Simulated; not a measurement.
Basis-set extrapolation for C₂H₇FSi (`C[SiH2]CF`) (PBE0-D4/def2-TZVP geometry, frozen core). Multiplicity 1, RHF reference.

```tsv
	def2-TZVPP	def2-QZVPP
HF	-468.265957	-468.283302
MP2 correlation	-0.728659	-0.784881
CCSD(T) correlation	-0.800037	not run
```

Energies in hartree. Use E(X) = E(∞) + A·exp(−7.88·√X) for Hartree–Fock and E(X) = E(∞) + B·X^(−2.97) for correlation, with X = 3 and 4, and add CCSD(T) minus MP2 of the smaller set to the MP2 limit.

Q: What is the CCSD(T) energy at the basis-set limit?

A: HF limit: -468.283302 + (-0.017345) × 0.13774 = -468.28569. MP2 limit: -0.784881 + (-0.056222) × 0.74074 = -0.82653. Higher-order term: -0.800037 − (-0.728659) = -0.07138. Total: -469.18360 hartree, 308.8 kJ/mol below CCSD(T)/def2-TZVPP.

Wall times of runs on this molecule (11 atoms): PBE0-D4/def2-TZVPP single point, 3.8 s; CCSD(T)/def2-TZVPP single point, 8.8 min. They ran on 2 threads of Arm Neoverse V1. The hosts were shared, and the program was a development build.
